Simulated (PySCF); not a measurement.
A species of formula C7H7F3N2 has this rotational fingerprint, computed with PBE0/pcSseg-1 in PySCF (dipole) on a GFN2-xTB geometry, gas phase:

* Rotational constants: A = 1265, B = 895.5, C = 605.8 MHz
* Dipole components: |μa| = 1.32 D, |μb| = 1.09 D, |μc| = 0.56 D
* Inertial defect: -129.70 u·Å²
* κ: -0.12

Problem. Which structure is it? (One computed conformer of each.)
A. `[CH3:1][CH2:2][c:3]1[n:4][n:5][cH:6][cH:7][c:8]1[C:9]([F:10])([F:11])[F:12]` with C1–C2–C3–N4 -83°
B. `[CH2:1]=[CH:2][C:3]([CH:4]=[CH2:5])=[N:6]/[N:7]=[CH:8]/[C:9]([F:10])([F:11])[F:12]` with C1–C2–C3–C4 15°, C2–C3–C4–C5 -178°, C3–N6–N7–C8 107°
C. `[CH2:1]=[CH:2][CH2:3][n:4]1[n:5][cH:6][cH:7][c:8]1[C:9]([F:10])([F:11])[F:12]` with C1–C2–C3–N4 -129°, C2–C3–N4–N5 -115°
D. `[F:1][C:2]([F:3])([F:4])[c:5]1[cH:6][cH:7][n:8][n:9]1[CH:10]1[CH2:11][CH2:12]1` with N8–N9–C10–C11 -52°

Solution. A. It is CCc1nnccc1C(F)(F)F, an asymmetric top, point group C1. The candidates at the same level (rigid rotor, commonest isotopes):

```tsv
SMILES	A (MHz)	B (MHz)	C (MHz)	μa (D)	μb (D)	μc (D)	Δ (u·Å²)	point group	rotor
C=CCn1nccc1C(F)(F)F	1155	1038	633.0	0.09	0.66	0.02	-126.16	C1	asymmetric top
CCc1nnccc1C(F)(F)F	1265	895.5	605.8	1.32	1.09	0.56	-129.70	C1	asymmetric top
FC(F)(F)c1ccnn1C1CC1	1434	816.7	598.4	1.03	0.01	0.07	-126.56	C1	asymmetric top
C=CC(C=C)=N/N=C/C(F)(F)F	1817	401.5	350.7	3.64	0.78	1.44	-95.81	C1	near-prolate asymmetric top
```

`FC(F)(F)c1ccnn1C1CC1` has A 13 % too high; `C=CC(C=C)=N/N=C/C(F)(F)F` has B 55 % too low; `C=CCn1nccc1C(F)(F)F` has B 16 % too high. No structure here is proved a minimum.

Cost: 4 timed runs behind this (PBE0/pcSseg-1 NMR shielding; inputs of 19 atoms) needed 48 s to 2.7 min of wall time each, on one thread of Arm Neoverse V2 (where recorded). Some hosts were shared, so the times are rough.
